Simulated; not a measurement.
Am40+, configuration [Kr] 4d10 4f9.

Method: Dirac Kohn-Sham, LB94 model potential, spin-unpolarised, spherical densities, finite nucleus; open shells fill j = l - 1/2 first; Fermi nuclear charge, rms radius 5.9048 fm; computed with a radial shooting solver on a logarithmic mesh with Libxc functionals.

Energy parts (eV):
part                   energy
kinetic            1009373.20
electron-nucleus  -2011703.90
Hartree             209137.76
(The LB94 potential has no energy functional, so no total or exchange-correlation energy is given.)

Orbitals (lengths in bohr, moments of r in powers of bohr; <r^-3> diverges for s and p1/2):
orbital  occ.  eigenvalue (eV)      <r>  <1/r>  <r^-3>
1s1/2       2        -127017.2  0.01300  129.9       -
2s1/2       2        -25289.14  0.05369  33.12       -
2p1/2       2        -24517.14  0.04321  33.18       -
2p3/2       4        -19986.99  0.05386  23.70   39990
3s1/2       2        -7580.336   0.1396  12.04       -
3p1/2       2        -7219.530   0.1307  11.98       -
3p3/2       4        -6160.524   0.1495  9.475   10140
3d3/2       4        -5581.648   0.1286  9.376    1813
3d5/2       6        -5369.904   0.1341  8.888    1368
4s1/2       2        -2995.078   0.2962  5.312       -
4p1/2       2        -2829.674   0.2926  5.228       -
4p3/2       4        -2529.235   0.3259  4.365    2938
4d3/2       4        -2264.119   0.3170  4.225   511.1
4d5/2       6        -2206.919   0.3263  4.056   376.7
4f5/2       6        -1868.329   0.3020  3.863   100.5
4f7/2       3        -1851.649   0.3061  3.800   94.03

The highest occupied level is 4f7/2 at -1851.6 eV. For comparison, the ionisation energy in NIST's Atomic Spectra Database is 1820 eV (theoretical). In exact Kohn-Sham theory the highest level is minus the ionisation energy; the functional's error, spin-orbit coupling or QED terms that a run lacks, the filling of open shells and the uncertainty of a tabulated value can all part the two.

Beside tabulated values, note that spin-unpolarised runs miss the spin-polarisation part of the exchange energy of open shells.

The calculation behind this took 0.08 s on one thread (processor not recorded).
